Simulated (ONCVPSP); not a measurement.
# Building the ONCV potential for Sm (Z = 62) (LDA (Perdew-Zunger), scalar-relativistic).

```json
{
 "Element": "Sm",
 "Generator": "ONCVPSP 4.0.1",
 "Type": "optimised norm-conserving Vanderbilt (ONCV)",
 "Functional": "LDA (Perdew-Zunger)",
 "Relativity": "scalar-relativistic",
 "Frozen core": "[Kr] 4d10",
 "Valence charge": "16",
 "Reference configuration": "4f6 5s2 5p6 5d0.5 6s1.5",
 "Partial waves": "5s+6s: rc 2.30 bohr, ncon 4, nbas 6, qcut 6.7 1/bohr, 2 projectors; 5p: rc 1.70 bohr, ncon 4, nbas 7, qcut 5.1 1/bohr, 1 projector; 5d: rc 2.95 bohr, ncon 3, nbas 7, qcut 3.3 1/bohr, 2 projectors, debl 1.1 Ha; 4f: rc 1.15 bohr, ncon 3, nbas 8, qcut 14.5 1/bohr, 2 projectors, debl 0.8 Ha",
 "Local potential": "polynomial inside 0.80 bohr (lpopt 5, dvloc0 1 Ha)",
 "Core correction": "none"
}
```

Q: Does the generator finish with these settings?

A: No. ONCVPSP 4.0.1 stopped with "test_data: must have ncon+3 <= nbas <= ncon+5, l= 0": the input breaks a rule of the program on the basis size: nbas must lie between ncon + 3 and ncon + 5.

Timing: the ONCVPSP run behind this lasted 0.01 s of wall time on one thread (processor not recorded).
